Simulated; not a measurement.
Results of a calculation; reference values are marked as such.
Cn, configuration [Rn] 5f14 6d10 7s2 (a chosen configuration; the ground configuration is not known).

Level of theory: scalar-relativistic Kohn-Sham, SCAN, spin-polarised, spherical densities, finite nucleus; meta-GGA in the generalised Kohn-Sham scheme; Fermi nuclear charge, rms radius 6.07 fm (estimated from 0.836 A^(1/3) + 0.57 fm) (a radial shooting solver on a logarithmic mesh with Libxc functionals).

Energy parts (eV):
| part | energy |
|---|---|
| total | -1276653.37 |
| kinetic | 1689491.03 |
| electron-nucleus | -3402545.95 |
| Hartree | 455002.50 |
| exchange-correlation | -18600.95 |

Orbitals (lengths in bohr, moments of r in powers of bohr; r(max) is where P^2 peaks):
| orbital | occ. | eigenvalue (eV) | <r^2> | <r^4> | r(max) |
|---|---|---|---|---|---|
| 1s | 2 | -192329.9 | 0.0001406 | 6.225e-08 | 0.005268 |
| 2s | 2 | -39194.21 | 0.002042 | 7.564e-06 | 0.03428 |
| 2p | 6 | -29443.55 | 0.002130 | 9.216e-06 | 0.03183 |
| 3s | 2 | -10516.79 | 0.01330 | 0.0002694 | 0.09926 |
| 3p | 6 | -7910.293 | 0.01600 | 0.0004014 | 0.1078 |
| 3d | 10 | -6322.601 | 0.01370 | 0.0003253 | 0.08954 |
| 4s | 2 | -3007.384 | 0.05945 | 0.005030 | 0.2203 |
| 4p | 6 | -2163.115 | 0.07526 | 0.008179 | 0.2464 |
| 4d | 10 | -1556.446 | 0.08135 | 0.009998 | 0.2493 |
| 4f | 14 | -994.4439 | 0.07367 | 0.009123 | 0.2105 |
| 5s | 2 | -775.7097 | 0.2303 | 0.07333 | 0.4394 |
| 5p | 6 | -496.3663 | 0.3079 | 0.1329 | 0.5037 |
| 5d | 10 | -275.1526 | 0.3951 | 0.2280 | 0.5531 |
| 5f | 14 | -73.1110 | 0.5843 | 0.5726 | 0.6112 |
| 6s | 2 | -134.9024 | 0.9654 | 1.306 | 0.8743 |
| 6p | 6 | -61.3043 | 1.532 | 3.422 | 1.062 |
| 6d | 10 | -8.3526 | 3.597 | 23.93 | 1.388 |
| 7s | 2 | -9.5171 | 6.916 | 75.40 | 2.094 |

The highest occupied level is 6d at -8.353 eV. Summed over all electrons, <r^2> = 78.05 bohr^2, which gives a Langevin (diamagnetic) susceptibility term of -61.8 x 10^-6 cm^3/mol. The electron density at the nucleus is 4.052e+07 e/bohr^3 (large components only). The density falls to 0.001 e/bohr^3 at r = 4.29 bohr.

Run time: the calculation behind this took 0.35 s (wall time) on one thread (processor not recorded).
